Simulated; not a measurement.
CH9GeNSi can be A, `N[CH]([SiH3])[GeH3]`, or B, `[SiH3]N[CH2][GeH3]`.

Isolated molecules relaxed with PBE0-D4/def2-TZVP; ΔE leaves out vibrations. CCSD(T)/CBS is the MP2 limit (def2-TZVPP, def2-QZVPP) plus CCSD(T) − MP2 in def2-TZVPP, frozen cores. Functionals use def2-TZVPP. B3LYP here is the variant with VWN-RPA as its local correlation; programs differ in this. For Ge outer-core shells are correlated without core-valence functions, which leaves a few kJ/mol of doubt a bond. Scalar relativity is left out up to krypton. One conformer a species, not always the lowest.

Question: Which is lower in electronic energy at CCSD(T)/CBS, and by how much? (Estimate.)

Answer: Computed: B, by 11.7 kcal/mol.

Question: Give E(B) − E(A) in kcal/mol with B3LYP, B3LYP-D4, B2PLYP, MP2/def2-TZVPP, r2SCAN-D4, HF/def2-TZVPP, CCSD(T)/def2-TZVPP. (Estimate.)

Answer: Computed: B3LYP -13.7, B3LYP-D4 -12.8, B2PLYP -13.3, MP2/def2-TZVPP -12.2, r2SCAN-D4 -12.0, HF/def2-TZVPP -15.7, CCSD(T)/def2-TZVPP -11.9. None reverses the order clearly.

Largest T1 diagnostic: 0.011.

The D4 term adds +0.9 kcal/mol with B3LYP and +0.5 kcal/mol with PBE0; it sums over pairs of atoms, weighted by their polarisabilities, and B3LYP, whose exchange is more repulsive, gets the larger term. In def2-TZVPP, CCSD(T) changes the Hartree–Fock value by +3.8 kcal/mol (the triples alone add +0.6 kcal/mol) and MP2 changes it by +3.5 kcal/mol.

Wall times of runs on species here (13 atoms): PBE0-D4/def2-TZVPP single point (2 runs), 3.9 to 4.4 s each; B3LYP-D4/def2-TZVPP single point (2 runs), 6.5 to 7 s each; PBE0-D4/def2-TZVP relaxation (2 runs), 29 to 52 s each; CCSD(T)/def2-TZVPP single point (2 runs), 2.9 to 5.3 min each. They ran on 4 threads of Arm Neoverse V1 or Intel Xeon Platinum 8259CL. The hosts were shared with other jobs. The program was a development build.
